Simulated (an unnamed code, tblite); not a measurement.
Removing and adding an electron: IrH(CO)4 (C4HIrO4). The state is a singlet with charge 0. Geometry: PBE-D4/def2-SVP. The unnamed code, gas phase; energy differences of separate SCF runs; the oxidised species was run as a doublet alone; the reduced species was run as a doublet alone.

```xyz
10

Ir    0.134   -0.012    0.032
H     1.724   -0.159    0.416
C    -1.783    0.164   -0.433
O    -2.899    0.265   -0.705
C    -0.110   -0.962    1.715
O    -0.187   -1.527    2.722
C     0.671   -1.029   -1.539
O     1.052   -1.634   -2.449
C     0.545    1.890    0.094
O     0.854    3.004    0.147
```

In the def2 sets Ir takes a core potential; there is no spin–orbit coupling. The xTB rows come from tblite. HOMO above LUMO, or a gap near zero within one spin, warns that the state may not be the lowest or that an electron is smeared out.

```
               level  −HOMO (eV)  vertical IE (eV)  −LUMO (eV)  vertical EA (eV)  HOMO–LUMO gap (eV)  IE − EA (eV)                                     remarks
            GFN2-xTB       10.92             13.75        8.18              5.49                2.74          8.26                                           –
    PBE-D4/def2-TZVP        6.59              9.31        2.45                 –                4.14             –  gap within one spin near zero (+1 doublet)
 r2SCAN-D4/def2-TZVP        6.84              9.38        2.28                 –                4.56             –                                           –
r2SCAN-D4/def2-TZVPD        6.85                 –        2.31             -0.02                4.54             –                HOMO above zero (-1 doublet)
   PBE0-D4/def2-TZVP        7.66              9.37        1.40                 –                6.25             –                                           –
  PBE0-D4/def2-TZVPD        7.68                 –        1.46             -0.21                6.22             –                HOMO above zero (-1 doublet)
```

Relaxing the oxidised species (PBE-D4/def2-SVP) changes its energy by -0.99 eV at PBE-D4/def2-TZVP, so the adiabatic ionisation energy to this nearest minimum is 8.33 eV. At PBE0-D4/def2-TZVP it is 8.20 eV.  Relaxing the reduced species (PBE-D4/def2-SVPD) changes its energy by -0.87 eV at PBE0-D4/def2-TZVPD, so the adiabatic electron affinity to this nearest minimum is 0.66 eV.  Run but left out: PBE-D4/def2-TZVPD (charge -1 doublet: an occupied level 0.01 eV above an empty one).   A HOMO above zero means that the electron is unbound at that level or that self-interaction error raises the level; the energy of removing that electron tells which. Raw xTB energy differences between charge states are shifted by several eV; the methods need an empirical correction for them. A negative affinity means that the extra electron isn't bound; its size then hangs on the basis.

Wall-clock times with 10 atoms in the input: PBE-D4/def2-TZVP single point in the unnamed code (3 runs), 3.3 to 22 s each on 4 threads; PBE0-D4/def2-TZVPD single point in the unnamed code (3 runs), 9.5 s to 2.4 min each on 4 threads; PBE0-D4/def2-TZVP single point in the unnamed code (2 runs), 6.5 to 56 s each on 4 threads; r2SCAN-D4/def2-TZVPD single point in the unnamed code (2 runs), 8 to 74 s each on 4 threads; r2SCAN-D4/def2-TZVP single point in the unnamed code (2 runs), 7 to 99 s each on 4 threads. They ran on Intel Xeon Platinum 8259CL. The hosts were shared, and the unnamed code was a development build.
